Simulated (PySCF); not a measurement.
# Electric field gradients and quadrupole coupling constants

Species: C3H14Ge3.
Cartesian coordinates in Å at the PBE0-D3(BJ)/def2-SVP level; atoms count from 1:
```xyz
20
C3H14Ge3 angstrom
C     -0.9565   -1.5355   -0.5768
C     -1.6815   -0.4229    0.1717
C     -2.4266    0.5143   -0.7722
Ge    -0.4367    0.5841    1.3305
Ge     1.4427    1.4219    0.0353
Ge     3.1643   -0.2711   -0.1821
H     -1.6649   -2.1389   -1.1695
H     -0.2127   -1.1272   -1.2815
H     -0.4256   -2.2205    0.1029
H     -2.4082   -0.8780    0.8679
H     -3.1474   -0.0445   -1.3931
H     -1.7338    1.0264   -1.4606
H     -2.9877    1.2896   -0.2283
H     -1.1795    1.7593    2.0040
H      0.1151   -0.3392    2.4403
H      0.9757    1.8624   -1.3691
H      2.0660    2.6548    0.7228
H      2.5990   -1.5264   -0.8742
H      3.6641   -0.6764    1.2177
H      4.3631    0.2410   -1.0031
```

Field gradients from the PBE0/pcSseg-1 density (PySCF, non-relativistic), principal values in atomic units, ordered |Vxx| ≤ |Vyy| ≤ |Vzz|:

```json
{"atom": "Ge4", "Vxx": "-0.1059", "Vyy": "-0.2914", "Vzz": "0.3973"}
{"atom": "Ge5", "Vxx": "-0.1136", "Vyy": "-0.1295", "Vzz": "0.2432"}
{"atom": "Ge6", "Vxx": "-0.0931", "Vyy": "-0.1204", "Vzz": "0.2135"}
```

**Question.** Find the asymmetry η = (Vxx − Vyy)/Vzz and the couplings χ = eQV/h (234.96 MHz × Q in barn × V in au), with Q(73Ge) = −0.196 b.

**Answer.** 
```
atom                        environment  nucleus     η  χzz (MHz)  χxx (MHz)  χyy (MHz)
 Ge4  germanium bonded to C, Ge and 2 H     73Ge  0.47     -18.30       4.88      13.42
 Ge5   germanium bonded to 2 Ge and 2 H     73Ge  0.07     -11.20       5.23       5.97
 Ge6     germanium bonded to Ge and 3 H     73Ge  0.13      -9.83       4.29       5.55
```

The tensor is traceless: Vxx + Vyy + Vzz = 0.

**Question.** What is Vzz at Ge6 in SI units (1 au = 9.71736 × 10²¹ V/m²)?

**Answer.** 0.2135 au = 2.075 × 10²¹ V/m².

**Question.** And the gradient at the other heavy atoms, for which no coupling is worked out here?

**Answer.** 
| atom | environment | Vzz (au) | η |
| --- | --- | --- | --- |
| C1 | methyl carbon | 0.054 | 0.11 |
| C2 | sp3 carbon bound to germanium | -0.043 | 0.44 |
| C3 | methyl carbon | 0.058 | 0.10 |

**Question.** What couplings would deuterons (Q(2H) = 0.00286 b) have in place of the hydrogens, at this geometry?

**Answer.** 
```json
{"atom": "H7", "bonded to": "C1", "bond length (Å)": "1.103", "Vzz (au)": "0.2884", "η": "0.02", "χzz (kHz)": "194"}
{"atom": "H8", "bonded to": "C1", "bond length (Å)": "1.103", "Vzz (au)": "0.2874", "η": "0.03", "χzz (kHz)": "193"}
{"atom": "H9", "bonded to": "C1", "bond length (Å)": "1.101", "Vzz (au)": "0.2905", "η": "0.02", "χzz (kHz)": "195"}
{"atom": "H10", "bonded to": "C2", "bond length (Å)": "1.104", "Vzz (au)": "0.2844", "η": "0.03", "χzz (kHz)": "191"}
{"atom": "H11", "bonded to": "C3", "bond length (Å)": "1.103", "Vzz (au)": "0.2884", "η": "0.02", "χzz (kHz)": "194"}
{"atom": "H12", "bonded to": "C3", "bond length (Å)": "1.103", "Vzz (au)": "0.2871", "η": "0.03", "χzz (kHz)": "193"}
{"atom": "H13", "bonded to": "C3", "bond length (Å)": "1.101", "Vzz (au)": "0.2912", "η": "0.03", "χzz (kHz)": "196"}
{"atom": "H14", "bonded to": "Ge4", "bond length (Å)": "1.545", "Vzz (au)": "0.1329", "η": "0.02", "χzz (kHz)": "89"}
{"atom": "H15", "bonded to": "Ge4", "bond length (Å)": "1.546", "Vzz (au)": "0.1324", "η": "0.01", "χzz (kHz)": "89"}
{"atom": "H16", "bonded to": "Ge5", "bond length (Å)": "1.544", "Vzz (au)": "0.1339", "η": "0.01", "χzz (kHz)": "90"}
{"atom": "H17", "bonded to": "Ge5", "bond length (Å)": "1.543", "Vzz (au)": "0.1344", "η": "0.01", "χzz (kHz)": "90"}
{"atom": "H18", "bonded to": "Ge6", "bond length (Å)": "1.541", "Vzz (au)": "0.1338", "η": "0.01", "χzz (kHz)": "90"}
{"atom": "H19", "bonded to": "Ge6", "bond length (Å)": "1.541", "Vzz (au)": "0.1340", "η": "0.01", "χzz (kHz)": "90"}
{"atom": "H20", "bonded to": "Ge6", "bond length (Å)": "1.541", "Vzz (au)": "0.1341", "η": "0.01", "χzz (kHz)": "90"}
```

The structure is a single PBE0-D3(BJ)/def2-SVP conformer in the gas phase; no vibrational or solvent corrections. The calculation is non-relativistic, for germanium too. The small basis limits the accuracy of the gradients.

Timing: the PBE0/pcSseg-1 NMR shielding run behind this (20 atoms in its input) took 59 s of wall time on one thread (processor not recorded).
